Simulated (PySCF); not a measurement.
**Level dependence for SMILES [Te](CC)CC, C4H10Te**

Geometry (Å), atoms numbered from 1 in this order:
```xyz
15

C    -1.9306   -0.2513    0.2068
C    -1.3504    0.8137   -0.6998
Te   -0.0045    0.0623   -2.2249
C     1.4147   -0.7836   -0.8203
C     2.0572    0.2271    0.1063
H    -2.6319    0.1958    0.9317
H    -2.4747   -1.0168   -0.3662
H    -1.1480   -0.7647    0.7873
H    -0.8011    1.5826   -0.1370
H    -2.1346    1.3328   -1.2722
H     2.1593   -1.2785   -1.4631
H     0.8887   -1.5765   -0.2688
H     2.7611   -0.2699    0.7957
H     2.6132    0.9926   -0.4551
H     1.3101    0.7472    0.7255
```

Two-component X2C with spin–orbit coupling, PySCF, PBE0-D3(BJ)/def2-SVP geometry. At PBE/pcSseg-1 (x2c-TZVPall-2c with free s on Te), spin–orbit X2C: σ(Te, atom 3), ppm = 3328; σ(C2), ppm = 186.7; Vzz(Te, atom 3), au = -9.827.

Question: How do these values move with PBE0/pcJ-1 (dyall-v2z on Te), spin–orbit X2C; B3LYP/pcJ-1 (dyall-v2z on Te), spin–orbit X2C; BHandHLYP/pcJ-1 (dyall-v2z on Te), spin–orbit X2C; KT2/pcJ-1 (dyall-v2z on Te), spin–orbit X2C; PBE/pcJ-1 (dyall-v2z on Te), spin–orbit X2C?

Answer: 
| level | σ(Te, atom 3), ppm | σ(C2), ppm | Vzz(Te, atom 3), au | basis functions |
| --- | --- | --- | --- | --- |
| PBE0/pcJ-1 (dyall-v2z on Te), spin–orbit X2C | 3578 | 194.0 | -10.040 | 329 |
| B3LYP/pcJ-1 (dyall-v2z on Te), spin–orbit X2C | 3394 | 189.1 | -10.234 | 329 |
| BHandHLYP/pcJ-1 (dyall-v2z on Te), spin–orbit X2C | 3639 | 197.5 | -10.359 | 329 |
| KT2/pcJ-1 (dyall-v2z on Te), spin–orbit X2C | 3491 | 193.6 | -9.456 | 329 |
| PBE/pcJ-1 (dyall-v2z on Te), spin–orbit X2C | 3360 | 187.1 | -9.886 | 329 |

σ(Te, atom 3), ppm: from 3328 (PBE/pcSseg-1 (x2c-TZVPall-2c with free s on Te), spin–orbit X2C) to 3639 (BHandHLYP/pcJ-1 (dyall-v2z on Te), spin–orbit X2C). σ(C2), ppm: from 186.7 (PBE/pcSseg-1 (x2c-TZVPall-2c with free s on Te), spin–orbit X2C) to 197.5 (BHandHLYP/pcJ-1 (dyall-v2z on Te), spin–orbit X2C). Vzz(Te, atom 3), au: from -10.359 (BHandHLYP/pcJ-1 (dyall-v2z on Te), spin–orbit X2C) to -9.456 (KT2/pcJ-1 (dyall-v2z on Te), spin–orbit X2C).

Cost: 6 timed runs behind this (inputs of 15 atoms) took 53 s to 5.2 min of wall time each (median 3 min), on one thread of AMD EPYC 7R43 or Arm Neoverse V2. Among them: KT2/pcJ-1 Te:dyall-v2z NMR shielding, 85 s; PBE/pcJ-1 Te:dyall-v2z NMR shielding, 94 s; B3LYP/pcJ-1 Te:dyall-v2z NMR shielding, 4.5 min; BHandHLYP/pcJ-1 Te:dyall-v2z NMR shielding, 5 min; PBE0/pcJ-1 Te:dyall-v2z NMR shielding, 5.2 min. This isn't a like-for-like benchmark. The hosts were shared with other jobs.
